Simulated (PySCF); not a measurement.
Isomers of C4H7NS2Si, one GFN2-xTB conformer each. Single-point energies are computed at PBE0/pcSseg-1 (PySCF, gas phase, no added dispersion term), electronic only.

```json
{"SMILES": "C[Si@@H]1SC[C@@H](C#N)S1", "GFN2-xTB relative energy (kcal/mol)": "6.6"}
{"SMILES": "N#C[SiH]1SCCCS1", "GFN2-xTB relative energy (kcal/mol)": "13.0"}
{"SMILES": "N#CC[Si@@H]1CSCS1", "GFN2-xTB relative energy (kcal/mol)": "27.9"}
{"SMILES": "CSS/C=C/[SiH2]C#N", "GFN2-xTB relative energy (kcal/mol)": "57.2"}
{"SMILES": "[SiH3]SCc1cnsc1", "GFN2-xTB relative energy (kcal/mol)": "0.3"}
{"SMILES": "[SiH3]Nc1cscc1S", "GFN2-xTB relative energy (kcal/mol)": "0.0"}
```

Conformers: `[CH3:1][Si@@H:2]1[S:3][CH2:4][C@@H:5]([C:6]#[N:7])[S:8]1` with C1–Si2–S3–C4 -115°, Si2–S3–C4–C5 -33°, S3–C4–C5–C6 -63°, C4–C5–S8–Si2 -48°; `[N:1]#[C:2][SiH:3]1[S:4][CH2:5][CH2:6][CH2:7][S:8]1` with C2–Si3–S4–C5 70°, Si3–S4–C5–C6 59°, S4–C5–C6–C7 -80°, C5–C6–C7–S8 80°; `[N:1]#[C:2][CH2:3][Si@@H:4]1[CH2:5][S:6][CH2:7][S:8]1` with C2–C3–Si4–C5 -68°, C3–Si4–C5–S6 -102°, Si4–C5–S6–C7 -38°, C5–S6–C7–S8 54°, S6–C7–S8–Si4 -43°; `[CH3:1][S:2][S:3]/[CH:4]=[CH:5]/[SiH2:6][C:7]#[N:8]` with C1–S2–S3–C4 -89°, S2–S3–C4–C5 173°, C4–C5–Si6–C7 83°; `[SiH3:1][S:2][CH2:3][c:4]1[cH:5][n:6][s:7][cH:8]1` with Si1–S2–C3–C4 63°, S2–C3–C4–C5 -103°; `[SiH3:1][NH:2][c:3]1[cH:4][s:5][cH:6][c:7]1[SH:8]` with Si1–N2–C3–C4 3°, C6–C7–S8–H -3°.

Problem. What does PBE0/pcSseg-1 give for the same structures?

Solution. 
```tsv
SMILES	PBE0/pcSseg-1 E (Eh)	PBE0/pcSseg-1 (kcal/mol)	GFN2-xTB (kcal/mol)	point group
N#C[SiH]1SCCCS1	-1296.59581	0.0	13.0	Cs
C[Si@@H]1SC[C@@H](C#N)S1	-1296.59067	3.2	6.6	C1
N#CC[Si@@H]1CSCS1	-1296.56795	17.5	27.9	C1
[SiH3]Nc1cscc1S	-1296.53883	35.8	0.0	near Cs
[SiH3]SCc1cnsc1	-1296.53725	36.7	0.3	C1
CSS/C=C/[SiH2]C#N	-1296.51163	52.8	57.2	C1
```

GFN2-xTB puts [SiH3]Nc1cscc1S lowest instead; measured from each level's own lowest isomer, the values differ by up to 36.4 kcal/mol ([SiH3]SCc1cnsc1: 0.3 against 36.7). As drawn, the highest has a C=C bond outside aromatic rings, which the lowest lacks. Neighbours under 2.5 kcal/mol apart ([SiH3]Nc1cscc1S and [SiH3]SCc1cnsc1) can change places with a better method, another conformer or zero-point energy.

Problem. Which frontier levels, dipoles and rotational constants go with these structures?

Solution. 
| SMILES | HOMO (eV, PBE0/pcSseg-1) | LUMO (eV) | dipole (D) | A, B, C (MHz) |
| --- | --- | --- | --- | --- |
| N#C[SiH]1SCCCS1 | -7.28 | -1.02 | 3.51 | 1378, 1180, 908.2 |
| C[Si@@H]1SC[C@@H](C#N)S1 | -7.31 | -0.92 | 3.90 | 1771, 1069, 881.5 |
| N#CC[Si@@H]1CSCS1 | -6.92 | -0.53 | 2.77 | 2223, 770.8, 623.4 |
| [SiH3]Nc1cscc1S | -5.94 | -0.32 | 0.72 | 1459, 957.7, 582.1 |
| [SiH3]SCc1cnsc1 | -6.94 | -1.21 | 1.04 | 2477, 708.0, 636.7 |
| CSS/C=C/[SiH2]C#N | -7.13 | -1.25 | 2.28 | 2185, 475.2, 416.6 |

Time and hardware: 6 timed runs behind this (PBE0/pcSseg-1 NMR shielding; inputs of 15 atoms) needed 40 s to 2.3 min of wall time each (median 70 s), on one thread of various Arm Neoverse and Intel Xeon processors. The hosts were shared, so the times are rough.
